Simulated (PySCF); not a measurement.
Geometry (Å), atoms numbered from 1 in this order:
```xyz
19

In    0.0127    0.0035   -1.2624
C     0.0538   -0.0152    1.2140
N     0.0249   -0.0180    2.3775
C    -0.0214   -0.0210    3.7846
H     0.4829    0.8739    4.1756
H     0.4807   -0.9187    4.1718
H    -1.0678   -0.0206    4.1212
C     2.1786    0.0150   -1.5613
H     2.4107   -0.0480   -2.6363
H     2.6542   -0.8455   -1.0660
H     2.6328    0.9392   -1.1725
C    -1.0901    1.8825   -1.4580
H    -1.1645    2.1681   -2.5193
H    -0.5809    2.7015   -0.9269
H    -2.1135    1.7913   -1.0629
C    -1.0886   -1.8725   -1.4861
H    -2.0581   -1.8270   -0.9662
H    -0.5188   -2.7274   -1.0908
H    -1.2904   -2.0676   -2.5513
```

[PySCF 2.14.0 with density-fitted response routines: NMR shieldings at KT2/pcSseg-1 (def2-TZVP on In)/GIAO; structure optimised with PBE0-D3(BJ)/def2-SVP; scalar relativity only through the core potential; one computed conformer; in vacuum; one averaged value for each set of equivalent atoms]

δ = σ(ref) − σ, references computed at the same level: TMS for $^{13}$C and $^{1}$H; $^{15}$N vs NH3.

```csv
atoms,nucleus,count,δ (ppm)
N3,$^{15}$N,1,?
C2,$^{13}$C,1,?
C8/C12/C16,$^{13}$C,3,-10.5
H9/H10/H11/H13/H14/H15/H17/H18/H19,$^{1}$H,9,-0.37
C4,$^{13}$C,1,26.5
H5/H6/H7,$^{1}$H,3,3.33
```

Q: Fill in the missing shifts.

A: 
- C2: 148.5 ppm, carbon bonded to In, N
- N3: 171.4 ppm, nitrogen bonded to 2 C

In is described by an effective core potential, so it has no shielding of its own here; spin–orbit effects on the atoms bonded to it, which can be large, are absent, and the values of these neighbours are rough. Shifts are as computed, not scaled to solution data. Of 1309 compounds with measured shifts, 239 miss one by over three times the rms of a fit or turn the order of signals round; such compounds aren't used in these exercises. Experimental scales use liquid or dissolved standards, which lie at an offset from isolated NH3 (liquid NH3: subtract about 20 ppm). Unscaled 15N shifts of sp2 nitrogen come out 20 to 40 ppm too high even then.

Time and hardware: the KT2/pcSseg-1 In:def2-TZVP NMR shielding run behind this (19 atoms in its input) took 3.5 min on one thread of Intel Xeon at 2.5 GHz, with a peak memory of 1.3 GiB. The host was shared, so the time is rough.
